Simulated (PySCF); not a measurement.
PySCF was given this input:
```python
from pyscf import gto, scf, dft, tdscf

mol = gto.M(
    atom='''
C    -0.00102295    0.00710830    0.48100116
H    -0.00334391    0.02323614    1.57233262
Cl    0.00925814    1.67396575   -0.11215631
Cl    1.44662035   -0.84673105   -0.07184825
Cl   -1.45532076   -0.83111035   -0.07825071
''',
    basis='6-31g',
    verbose=4,
)

mf = dft.RKS(mol)
mf.xc = 'pbe0'
mf.kernel()
td = mf.TDDFT()
td.nstates = 5
td.kernel()
td.analyze()
```

Q: Estimate the HOMO-LUMO gap that PBE0/6-31G, TDDFT in PySCF returns for this input.

A: 8.15 eV

Q: Give the total energy at the level PBE0/6-31G, TDDFT.

A: -1418.6630 Eh

Q: Predict the nuclear repulsion energy from PBE0/6-31G, TDDFT.

A: 263.9711 Eh
